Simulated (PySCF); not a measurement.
## Electronic structure of At⁻ (astatine, charge -1) at the UHF level

Configuration: [Rn], closed-shell 1S. Calculation: PySCF 2.14, in aug-cc-pVTZ-PP with ECP60MDF (6s5p4d2f, 55 functions); a scalar-relativistic core potential.

```json
{
  "Total energy": "-261.438578 hartree",
  "One-electron energy": "-461.3895 hartree",
  "Hartree (Coulomb) energy": "218.4548 hartree",
  "Exchange energy": "-18.5039 hartree",
  "⟨S²⟩": "0.0000",
  "⟨L²⟩": "0.000",
  "Sum of ⟨r⟩": "39.64 bohr",
  "Sum of ⟨r²⟩": "87.92 bohr²"
}
```

```
shell  electrons  mean orbital energy (eV)  rms radius, mean of both spins (bohr)
   5s          2                   -204.97                                  0.851
   5p          6                   -131.22                                  0.960
   5d         10                   -42.006                                   1.20
   6s          2                   -18.437                                   2.20
   6p          6                    -3.158                                   3.08
```

Energies and moments cover only the electrons outside the core potential. Spin-orbit coupling, which splits the p, d and f shells strongly at this Z, is absent.
